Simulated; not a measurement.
Reactions of CH3GaO2Se (`O=C(O)[Se][GaH2]`).

Program: an electronic-structure code. Geometries: PBE0-D4/def2-TZVP. ΔE: electronic, gas phase. CBS: MP2 limit from def2 TZ/QZ plus the TZ coupled-cluster correction, frozen cores. This one scheme is used for every species. For Ga, Se outer-core shells are correlated without core-valence functions, which leaves a few kJ/mol of doubt a bond. Scalar relativity is left out up to krypton. Each species was taken in one conformer, which may not be the lowest. Close contacts that the SMILES don't draw, and that count in the energies: Ga···O 2.18 Å in `O=C(O)[Se][GaH2]`; H···Ga 1.98 Å in `[SiH3]B[S][GaH2]`; Ga···O 2.10 Å in `[CH3][Al]([OH])[Se][GaH2]`.

Q: Order these by ΔE at CCSD(T)/CBS, lowest first. (Estimate.)
A. `O=C(O)[Se][GaH2]` + CH₃OH → `COC(=O)O` + `[GaH2][SeH]`
B. `O=C(O)[Se][GaH2]` + `[SiH3]BS` → `[SiH3]B[S][GaH2]` + `O=C(O)[SeH]`
C. `O=C(O)[Se][GaH2]` + SiH₄ → `[SiH3][Se][GaH2]` + `O=CO`
D. `O=C(O)[Se][GaH2]` + toluene → `[GaH2][SeH]` + `Cc1ccccc1C(=O)O`
E. `O=C(O)[Se][GaH2]` + silanol → `[SiH3][O][GaH2]` + `O=C(O)[SeH]`
F. `O=C(O)[Se][GaH2]` + `[CH3][AlH][OH]` → `[CH3][Al]([OH])[Se][GaH2]` + `O=CO`
G. `O=C(O)[Se][GaH2]` + `CCN` → `CC[NH][GaH2]` + `O=C(O)[SeH]`

A: F (-190.1 kJ/mol), C (-89.8 kJ/mol), A (-38.3 kJ/mol), D (-16.7 kJ/mol), B (+22.0 kJ/mol), E (+33.2 kJ/mol), G (+57.5 kJ/mol).

Largest T1 diagnostic: 0.016, for `O=CO`.

Wall-clock times of runs on species here: PBE0-D4/def2-TZVP vibrational analysis (17 runs), 9 s to 5.7 min each. They ran on 2 to 4 threads of various AMD EPYC, Arm Neoverse and Intel Xeon processors (where recorded), plus one NVIDIA H100 GPU for 2 of the runs. Some shared hosts and GPUs; development build.
